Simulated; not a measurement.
Reactions of CH₉SbSi₂, SMILES `[SiH3]C[SiH2][SbH2]`.

Gas-phase electronic energies from the program, PBE0-D4/def2-TZVP geometries. CCSD(T)/CBS is the MP2 limit (def2-TZVPP, def2-QZVPP) plus CCSD(T) − MP2 in def2-TZVPP, frozen cores. This one scheme is used for every species, atoms too. For atomizations the MP2-based limit and the directly extrapolated one differ by several kJ/mol either way, and by 10 to 25 for some Ge, Se and Sn compounds, so smaller differences from it don't rank the levels. No spin–orbit coupling; open shells (•) take unrestricted orbitals. Spin–orbit coupling would lower the free atoms: a little for C, Si. def2 core potentials past Kr. For I, Sb outer-core shells are correlated without core-valence functions, so the limit isn't a true one: a few kJ/mol of doubt a bond, and 10 to 20 or more in all where bonds break to atoms. Each species was taken in one conformer, which may not be the lowest.

| reaction | CCSD(T)/CBS(def2) (kJ/mol) |
| --- | --- |
| `[SiH3]C[SiH2][SbH2]` + HCl → `ClC[SiH2][SbH2]` + SiH₄ | 79 |
| `[SiH3]C[SiH2][SbH2]` + HI → `[SiH3]C[SiH2]I` + `[SbH3]` | ? |
| `[SiH3]C[SiH2][SbH2]` + `CC` → `CC[SiH2][SbH2]` + `C[SiH3]` | 13 |
| `[SiH3]C[SiH2][SbH2]` + `C[SiH]([AlH2])Cl` → `[AlH2][SiH2]C[SiH3]` + `C[SiH](Cl)[SbH2]` | ? |
| `[SiH3]C[SiH2][SbH2]` → `[SbH2]`• + `[SiH2]C[SiH3]`• | 271 |
| `[SiH3]C[SiH2][SbH2]` + H–F → `F[SiH2]C[SiH3]` + `[SbH3]` | ? |
| `[SiH3]C[SiH2][SbH2]` + `B[SiH2]CS` → `SC[SiH2][SbH2]` + `B[SiH2]C[SiH3]` | -3 |
| `[SiH3]C[SiH2][SbH2]` + PH₃ → `[SiH3]C[SiH2]P` + `[SbH3]` | 17 |
| `[SiH3]C[SiH2][SbH2]` + H–F → `F[SiH2][SbH2]` + `C[SiH3]` | -113 |
| `[SiH3]C[SiH2][SbH2]` → C• + 9 H• + Sb• + 2 Si• | 3909 |

(1) Fill in the missing values. (Estimate.)

Largest T1 diagnostic: 0.014, for `[SbH3]`.

Results:

(1) The program gave: `[SiH3]C[SiH2][SbH2]` + HI → `[SiH3]C[SiH2]I` + `[SbH3]`: -54.9 kJ/mol; `[SiH3]C[SiH2][SbH2]` + `C[SiH]([AlH2])Cl` → `[AlH2][SiH2]C[SiH3]` + `C[SiH](Cl)[SbH2]`: -13.5 kJ/mol; `[SiH3]C[SiH2][SbH2]` + H–F → `F[SiH2]C[SiH3]` + `[SbH3]`: -95.6 kJ/mol.

Wall-clock times of runs on species here (2 to 13 atoms): PBE0-D4/def2-TZVPP single point (23 runs), 0.15 to 6 s each; PBE0-D4/def2-TZVP vibrational analysis (17 runs), 1.2 s to 4.7 min each; PBE0-D4/def2-TZVP relaxation (23 runs), 0.65 to 63 s each; CCSD(T)/def2-TZVPP single point (23 runs), 0.25 s to 10 min each. They ran on 2 to 4 threads of various AMD EPYC, Arm Neoverse and Intel Xeon processors (where recorded). Some hosts were shared, and the program was a development build.
